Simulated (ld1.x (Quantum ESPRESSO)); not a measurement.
**How hard is this tin ultrasoft potential?**

* Element: tin (Sn)
* Generator: ld1.x (Quantum ESPRESSO) 7.5
* Type: ultrasoft
* Functional: PBE
* Relativity: scalar-relativistic
* Frozen core: [Kr] 4d10
* Valence charge: 4
* Reference configuration: 5s1.75 5p2.25
* Partial waves: 5s (bound): rcut 1.65, rcutus 2.05 bohr; 5s channel at -0.2 Ry: rcut 1.65, rcutus 2.05 bohr; 5p (bound): rcut 1.60, rcutus 2.10 bohr; 5p channel at 3.65 Ry: rcut 1.60, rcutus 2.10 bohr; 5d channel at 0.45 Ry: rcut 1.75, rcutus 2.40 bohr
* Local potential: all-electron potential smoothed inside 1.80 bohr (lloc = -1)
* Core correction: a·sin(br)/r model core inside 1.00 bohr
* Augmentation charge: built from norm-conserving waves at rcut, not smoothed further

The pseudo-atom Hamiltonian at the reference potential is diagonalised in spherical Bessel functions j_l(qr) that vanish at 20 bohr, with q² up to the cutoff. All-electron valence levels (Ry): 5s -0.7919, 5p -0.2834.

**Question.** How do the lowest levels (Ry) of each channel move with the cutoff, and are there ghosts?

**Answer.**

```
cutoff (Ry)     s #1     s #2     p #1    p #2    d #1    d #2    f #1    f #2  Σ f·Δε (mRy)
          8  -0.7903  -0.0347  -0.2815  0.0218  0.0455  0.1244  0.1047  0.2233           7.3
         10  -0.7915  -0.0348  -0.2826  0.0217  0.0454  0.1242  0.1047  0.2233           2.6
         12  -0.7917  -0.0349  -0.2832  0.0217  0.0454  0.1241  0.1047  0.2232           1.0
         15  -0.7917  -0.0349  -0.2833  0.0216  0.0453  0.1240  0.1047  0.2232           0.7
         18  -0.7918  -0.0349  -0.2833  0.0216  0.0453  0.1240  0.1047  0.2232           0.5
         21  -0.7919  -0.0349  -0.2834  0.0216  0.0453  0.1240  0.1047  0.2232           0.3
        400  -0.7919  -0.0349  -0.2835  0.0216  0.0453  0.1240  0.1047  0.2232           0.0
```

Result: no extra level below or beside the all-electron valence levels (s, p, d, f tested); 10 mRy is reached at 8 Ry and 1 mRy at 15 Ry.

The run behind this needed 1.6 s on one thread (processor not recorded).
